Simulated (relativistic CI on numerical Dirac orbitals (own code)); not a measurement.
Inner-shell lines of Ce XLIV

Computed by Dirac-Coulomb-Breit CI, orbitals from a KLI potential per configuration, model QED (radiative potential, 1s self-energy scaled to tabulated hydrogen-like ionisation energies), unscaled Slater integrals (own radial code, finite nucleus).

Configurations in the expansion (outside the closed core 1s2 2p6): 2s2.3s2.3p3, 2s.3s2.3p4, 2s.3s2.3p3.4p, 2s.3s.3p4.4p, 2s2.3s.3p4, 2s.3s.3p5. Levels of other configurations are missing.

The table holds the strongest lines. The upper levels have an inner-shell vacancy. Auger decay, open to those above the ionisation limit, is not computed, and radiative decays to configurations outside the model are missing too. Absolute energies can be off by a few tenths of a per cent, so close lines can change order. LS names give the leading component, which can be well under half, for lower levels too. Brackets number the levels in order of energy.

```
  λ (Å)                      Upper                    Lower   A (s⁻¹)  gA (s⁻¹)
2.17982     2s.3s2.3p4 4P_5/2 [14]  2s2.3s2.3p3 2D°_5/2 [3]  6.77e+13  4.06e+14
2.17806     2s.3s2.3p4 2D_5/2 [19]  2s2.3s2.3p3 2P°_3/2 [6]  1.09e+14  6.55e+14
2.17752     2s.3s2.3p4 2P_3/2 [15]  2s2.3s2.3p3 2D°_5/2 [3]  1.43e+14  5.72e+14
2.17618     2s.3s2.3p4 4P_5/2 [14]  2s2.3s2.3p3 4S°_3/2 [2]  8.50e+13  5.10e+14
2.13788     2s.3s2.3p4 2D_3/2 [20]  2s2.3s2.3p3 2P°_1/2 [4]  8.91e+13  3.56e+14
2.13634     2s.3s.3p5 2P°_1/2 [24]    2s2.3s.3p4 2P_3/2 [8]  2.64e+14  5.29e+14
2.13571     2s.3s2.3p4 2P_3/2 [15]  2s2.3s2.3p3 2P°_3/2 [1]  2.59e+14  1.04e+15
2.13541     2s.3s.3p5 4P°_5/2 [21]    2s2.3s.3p4 4P_5/2 [5]  1.50e+14  9.01e+14
2.13456     2s.3s2.3p4 2D_5/2 [19]  2s2.3s2.3p3 2D°_5/2 [3]  1.40e+14  8.38e+14
2.13428     2s.3s2.3p4 4P_3/2 [17]  2s2.3s2.3p3 4S°_3/2 [2]  1.23e+14  4.91e+14
 2.1334     2s.3s2.3p4 2S_1/2 [22]  2s2.3s2.3p3 2P°_3/2 [6]  2.85e+14  5.69e+14
2.13339     2s.3s2.3p4 2D_3/2 [20]  2s2.3s2.3p3 2D°_5/2 [3]  1.87e+14  7.49e+14
2.13251     2s.3s.3p5 2P°_3/2 [27]   2s2.3s.3p4 2D_5/2 [10]  2.02e+14  8.07e+14
2.13239     2s.3s2.3p4 2P_1/2 [18]  2s2.3s2.3p3 4S°_3/2 [2]  2.15e+14  4.30e+14
2.13062     2s.3s.3p5 2P°_3/2 [23]    2s2.3s.3p4 4P_5/2 [5]  1.78e+14  7.12e+14
1.68241  2s.3s.3p4.4p 4P°_5/2 [87]    2s2.3s.3p4 4P_5/2 [5]  6.18e+13  3.71e+14
1.68115  2s.3s.3p4.4p 4D°_7/2 [89]    2s2.3s.3p4 4P_5/2 [5]  4.46e+13  3.56e+14
1.68064  2s.3s2.3p3.4p 2D_5/2 [36]  2s2.3s2.3p3 2P°_3/2 [1]  7.75e+13  4.65e+14
1.67983  2s.3s2.3p3.4p 2F_7/2 [61]  2s2.3s2.3p3 2D°_5/2 [3]  5.57e+13  4.45e+14
1.67958  2s.3s2.3p3.4p 2D_5/2 [96]  2s2.3s2.3p3 2P°_3/2 [6]  6.91e+13  4.14e+14
```

Timing: the calculation behind this took 0.31 s of wall time on one thread (processor not recorded).
